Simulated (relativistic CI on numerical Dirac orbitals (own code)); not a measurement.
Inner-shell lines of Ds C

Computed by Dirac-Coulomb-Breit CI, KLI orbitals optimised for each configuration, model QED (radiative potential, 1s self-energy scaled to tabulated hydrogen-like ionisation energies), unscaled Slater integrals (own radial code, finite nucleus).

CI space (outside the closed core 2s2 2p6): 1s2 3s, 1s 3s 3p, 1s 3s 4p, 1s 3p2, 1s2 3p, 1s 3p 4p. Levels of other configurations are missing.

The table holds the strongest lines. The upper levels have an inner-shell vacancy. Auger decay, open to those above the ionisation limit, is not computed, and radiative decays to configurations outside the model are missing too. Absolute energies can be off by a few tenths of a per cent, so close lines can change order. LS names give the leading component, which can be well under half, for lower levels too. Brackets number the levels in order of energy.

```
    λ (Å)                  Upper               Lower   A (s⁻¹)  gA (s⁻¹)
0.0711569   1s 3s 3p 4P°_3/2 [4]   1s2 3s 2S_1/2 [1]  1.08e+16  4.33e+16
0.0711546      1s 3p2 4P_1/2 [7]  1s2 3p 2P°_1/2 [2]  1.65e+16  3.30e+16
0.0711327     1s 3p2 2D_5/2 [12]  1s2 3p 2P°_3/2 [3]  1.09e+16  6.57e+16
0.0711326     1s 3p2 4P_3/2 [13]  1s2 3p 2P°_3/2 [3]  1.02e+16  4.09e+16
0.0711294     1s 3p2 2P_1/2 [14]  1s2 3p 2P°_3/2 [3]  1.10e+16  2.20e+16
0.0700161     1s 3p2 4P_3/2 [13]  1s2 3p 2P°_1/2 [2]  8.55e+15  3.42e+16
0.0700129     1s 3p2 2P_1/2 [14]  1s2 3p 2P°_1/2 [2]  2.45e+16  4.89e+16
0.0699948   1s 3s 3p 2P°_3/2 [9]   1s2 3s 2S_1/2 [1]  2.05e+16  8.19e+16
0.0699906     1s 3p2 2D_3/2 [15]  1s2 3p 2P°_1/2 [2]  1.59e+16  6.36e+16
0.0699802  1s 3s 3p 2P°_1/2 [10]   1s2 3s 2S_1/2 [1]  2.42e+16  4.83e+16
0.0699781     1s 3p2 4P_5/2 [16]  1s2 3p 2P°_3/2 [3]  6.20e+15  3.72e+16
0.0699674     1s 3p2 2P_3/2 [17]  1s2 3p 2P°_3/2 [3]  3.67e+16  1.47e+17
0.0699594     1s 3p2 2S_1/2 [18]  1s2 3p 2P°_3/2 [3]  1.84e+16  3.67e+16
0.0676317   1s 3p 4p 2D_5/2 [33]  1s2 3p 2P°_3/2 [3]  3.89e+15  2.33e+16
0.0672438   1s 3p 4p 2D_3/2 [30]  1s2 3p 2P°_1/2 [2]  5.44e+15  2.18e+16
0.0672426   1s 3p 4p 2P_1/2 [31]  1s2 3p 2P°_1/2 [2]  1.02e+16  2.05e+16
 0.067224  1s 3s 4p 2P°_3/2 [26]   1s2 3s 2S_1/2 [1]  6.36e+15  2.55e+16
0.0672216  1s 3s 4p 2P°_1/2 [27]   1s2 3s 2S_1/2 [1]  1.02e+16  2.04e+16
0.0672019   1s 3p 4p 2D_5/2 [40]  1s2 3p 2P°_3/2 [3]  6.91e+15  4.15e+16
0.0671934   1s 3p 4p 2P_3/2 [42]  1s2 3p 2P°_3/2 [3]  6.28e+15  2.51e+16
```

The run behind this needed 0.16 s on one thread (processor not recorded).
